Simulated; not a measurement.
Reactions of CH$_{3}$AlFNO, SMILES `N=[C](O)[AlH][F]`.

Gas-phase electronic energies from the program, PBE0-D4/def2-TZVP geometries. CCSD(T)/CBS adds triple-zeta CCSD(T) − MP2 to the extrapolated MP2 energy (def2 sets, frozen cores). This one scheme is used for every species. Double bonds are as drawn, so ΔE can hold a change between cis and trans. For Br, Se outer-core shells are correlated without core-valence functions, which leaves a few kJ/mol of doubt a bond. Scalar relativity is left out up to krypton. One conformer a species, not always the lowest.

**Question.** Order these by ΔE at CCSD(T)/CBS, lowest first. (An estimate is asked.)
A. `N=[C](O)[AlH][F]` + H₂Se → `[F][AlH][SeH]` + `N=CO`
B. `N=[C](O)[AlH][F]` + H–F → `N=C(O)F` + `[F][AlH2]`
C. `N=[C](O)[AlH][F]` + `CC(C)Cl` → `[CH3][AlH][C](=N)O` + `CC(F)Cl`
D. `N=[C](O)[AlH][F]` + `O[SiH3]` → `[F][AlH][O][SiH3]` + `N=CO`
E. `N=[C](O)[AlH][F]` + `CBr` → `N=C(O)CBr` + `[F][AlH2]`
F. `N=[C](O)[AlH][F]` + `N/C=C/CS` → `N/C=[CH]/[AlH][F]` + `N=C(O)CS`
G. `N=[C](O)[AlH][F]` + NH₃ → `N=[C](N)[AlH][F]` + H₂O
H. `N=[C](O)[AlH][F]` + CH₃SH → `C[S][AlH][F]` + `N=CO`

**Answer.** D (-43.5 kcal/mol), A (-33.6 kcal/mol), H (-30.1 kcal/mol), F (-15.4 kcal/mol), G (-3.0 kcal/mol), E (+1.8 kcal/mol), B (+8.9 kcal/mol), C (+51.8 kcal/mol).

Largest T1 diagnostic: 0.015, for `N=[C](O)[AlH][F]`.

Wall-clock times of runs on species here (2 to 12 atoms): PBE0-D4/def2-TZVP relaxation (22 runs), 0.76 to 53 s each; PBE0-D4/def2-TZVP vibrational analysis (18 runs), 0.8 s to 3.4 min each. They ran on 2 to 4 threads of various AMD EPYC, Arm Neoverse and Intel Xeon processors (where recorded). Some hosts were shared, so the times are rough. The program was a development build.
